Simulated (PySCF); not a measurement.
## Fine-structure interval of Cm⁸³⁺ by level of theory

Cm⁸³⁺ [Ne] 3s2 3p1 [3p1/2^1, M_J = 1/2] → Cm⁸³⁺ [Ne] 3s2 3p1 [3p3/2^1, M_J = 3/2], as a difference of total energies. Calculation: PySCF 2.14, in an uncontracted even-tempered set (17 s from 36 bohr⁻², ratio 2.4; 15 p from 46 bohr⁻², ratio 2.4; 4 d from 150 bohr⁻², ratio 2.6; 4 f from 220 bohr⁻², ratio 2.6); the two-component X2C-1e Hamiltonian. Correlated levels: 1s2 frozen; the 50 highest virtual spinors dropped. "Screened" scales the spin-orbit matrix elements by Boettger's factors to mimic the two-electron term; Breit and QED terms are absent.

```csv
method,fine-structure interval (cm⁻¹)
GHF (screened spin-orbit),10677000
GMP2 (screened spin-orbit),10667000
GHF (bare spin-orbit),10957000
```
